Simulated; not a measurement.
The same ligand exchange along the group C, Si, Ge, Sn.

Isolated molecules relaxed with PBE0-D4/def2-TZVP; ΔE leaves out vibrations. CBS: MP2 limit from def2 TZ/QZ plus the TZ coupled-cluster correction, frozen cores. This one scheme is used for every species. DFT in def2-TZVPP. Elements past krypton have def2 core potentials. For Ge, Se, Sn outer-core shells are correlated without core-valence functions, which leaves a few kJ/mol of doubt a bond. Scalar relativity is left out up to krypton. Each species was taken in one conformer, which may not be the lowest.

```tsv
reaction	B2PLYP (eV)	r2SCAN-D4 (eV)	CCSD(T)/CBS(def2) (eV)
`FC(F)(F)[SeH]` + PH₃ → `P[SeH]` + trifluoromethane	-0.86	-0.79	-0.86
`F[Si](F)(F)[SeH]` + PH₃ → `P[SeH]` + `F[SiH](F)F`	0.35	0.41	0.38
`[F][Ge]([F])([F])[SeH]` + PH₃ → `P[SeH]` + `[F][GeH]([F])[F]`	0.40	0.42	0.39
`[F][Sn]([F])([F])[SeH]` + PH₃ → `P[SeH]` + `[F][SnH]([F])[F]`	0.62	0.62	0.65
```

Largest T1 diagnostic: 0.015, for `[F][SnH]([F])[F]`.

Wall times of runs on species here: PBE0-D4/def2-TZVP vibrational analysis (10 runs), 8.5 s to 1.7 min each. They ran on 2 to 4 threads of various AMD EPYC, Arm Neoverse and Intel Xeon processors (where recorded). Some shared hosts; development build.
